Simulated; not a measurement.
Ac36+, configuration [Kr] 4d10 4f7. Calculated with a radial shooting solver on a logarithmic mesh with Libxc functionals: scalar-relativistic Kohn-Sham, PBE, spin-polarised, spherical densities, finite nucleus; open shells are filled with parallel spins first (spin-orbit coupling, left out, can overturn this in heavy ions); Fermi nuclear charge, rms radius 5.6697 fm.

Unscreened Slater integrals over Kohn-Sham orbitals (eV). They are taken over the spin-up orbitals. Empty in this configuration: 5s.

| integral | value |
|---|---|
| F0(4f,4f) | 74.017 |
| F2(4f,4f) | 39.246 |
| F4(4f,4f) | 25.620 |
| F6(4f,4f) | 18.748 |
| F0(4f,4d) | 71.083 |
| F2(4f,4d) | 35.537 |
| F4(4f,4d) | 23.107 |
| G1(4f,4d) | 37.275 |
| G3(4f,4d) | 25.460 |
| G5(4f,4d) | 18.630 |
| F0(4f,4p) | 71.613 |
| F2(4f,4p) | 36.309 |
| G2(4f,4p) | 29.441 |
| G4(4f,4p) | 21.435 |
| F0(4f,4s) | 73.878 |
| G3(4f,4s) | 26.599 |
| F0(4f,5s) | 48.714 |
| G3(4f,5s) | 5.3323 |
| F0(4d,4d) | 69.579 |
| F2(4d,4d) | 35.525 |
| F4(4d,4d) | 24.120 |
| F0(4d,4p) | 69.988 |
| F2(4d,4p) | 35.951 |
| G1(4d,4p) | 45.009 |
| G3(4d,4p) | 28.695 |
| F0(4d,4s) | 71.906 |
| G2(4d,4s) | 35.927 |
| F0(4d,5s) | 48.224 |
| G2(4d,5s) | 5.7019 |
| F0(4p,4p) | 70.571 |
| F2(4p,4p) | 36.824 |
| F0(4p,4s) | 72.495 |
| G1(4p,4s) | 48.733 |
| F0(4p,5s) | 48.376 |
| G1(4p,5s) | 4.8935 |
| F0(4s,4s) | 74.667 |
| F0(4s,5s) | 48.936 |
| G0(4s,5s) | 3.5337 |
| F0(5s,5s) | 40.623 |

Derived for the open shells (J is the average intra-shell exchange parameter used in DFT+U). 4f: F4/F2 = 0.653, F6/F2 = 0.478, J = (286 F2 + 195 F4 + 250 F6)/6435 = 3.249 eV.

Timing: the calculation behind this took 0.2 s of wall time on one thread (processor not recorded).
